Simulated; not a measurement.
Species: Mn III. Configuration: [Ar] 3d5 (the NIST ground configuration).

Method: non-relativistic Kohn-Sham, PBEsol, spin-unpolarised, spherical densities, point nucleus; computed with a radial shooting solver on a logarithmic mesh with Libxc functionals.

Energy parts (eV):
total: -31254.183
kinetic: 31226.363
electron-nucleus: -73897.675
Hartree: 12778.792
exchange-correlation: -1361.664

Orbitals (lengths in bohr, moments of r in powers of bohr):
| orbital | occ. | eigenvalue (eV) | <r^2> | <r> | <1/r> | <r^4> |
|---|---|---|---|---|---|---|
| 1s | 2 | -6384.984 | 0.005090 | 0.06161 | 24.50 | 0.00006615 |
| 2s | 2 | -749.3883 | 0.09431 | 0.2827 | 5.217 | 0.01552 |
| 2p | 6 | -645.1412 | 0.07582 | 0.2484 | 5.168 | 0.01170 |
| 3s | 2 | -101.6392 | 0.8565 | 0.8614 | 1.637 | 1.190 |
| 3p | 6 | -71.8758 | 0.9717 | 0.9080 | 1.513 | 1.654 |
| 3d | 5 | -24.4365 | 1.681 | 1.141 | 1.167 | 6.919 |
| 4s | 0 | -19.0019 | 7.737 | 2.612 | 0.5008 | 91.81 |
| 4p | 0 | -13.6108 | 10.95 | 3.102 | 0.4175 | 186.6 |

The highest occupied level is 3d at -24.436 eV. The density falls to 0.001 e/bohr^3 at r = 3.08 bohr. For comparison, the ionisation energy in NIST's Atomic Spectra Database is 33.67 eV (measured). In exact Kohn-Sham theory the highest level is minus the ionisation energy, but local and semilocal functionals leave it too shallow, through self-interaction and a potential that decays too fast; potentials with the right tail come closer.

Beside tabulated values, note that spin-unpolarised runs miss the spin-polarisation part of the exchange energy of open shells.

The run behind this took 0.1 s of wall time on one thread (processor not recorded).
